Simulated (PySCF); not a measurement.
# How methods differ on the ionisation energy of Db⁹²⁺

Db⁹²⁺ [Ne] 3s2 3p1 [3p1/2^1, M_J = 1/2] → Db⁹³⁺ [Ne] 3s2, as a difference of total energies. Calculation: PySCF 2.14, in an even-tempered Gaussian basis (17 s from 44 bohr⁻², ratio 2.4; 15 p from 57 bohr⁻², ratio 2.4; 4 d from 180 bohr⁻², ratio 2.6; 4 f from 270 bohr⁻², ratio 2.6); the two-component X2C-1e Hamiltonian. Correlated levels: 1s2 frozen; the 50 highest virtual spinors dropped. "Screened" scales the spin-orbit matrix elements by Boettger's factors to mimic the two-electron term; Breit and QED terms are absent.

```json
{"method": "GHF (spin-free)", "ionisation energy (eV)": "14819.5"}
{"method": "GMP2 (spin-free)", "ionisation energy (eV)": "14820.4"}
{"method": "GHF (screened spin-orbit)", "ionisation energy (eV)": "16425.4"}
{"method": "GMP2 (screened spin-orbit)", "ionisation energy (eV)": "16425.0"}
```

Breit and QED terms and the two-electron picture change are absent.

The spin-free rows lack the spin-orbit shift.

For comparison: 16400 ± 400 eV (theoretical estimate listed by NIST; NIST Atomic Spectra Database, ionization energies).
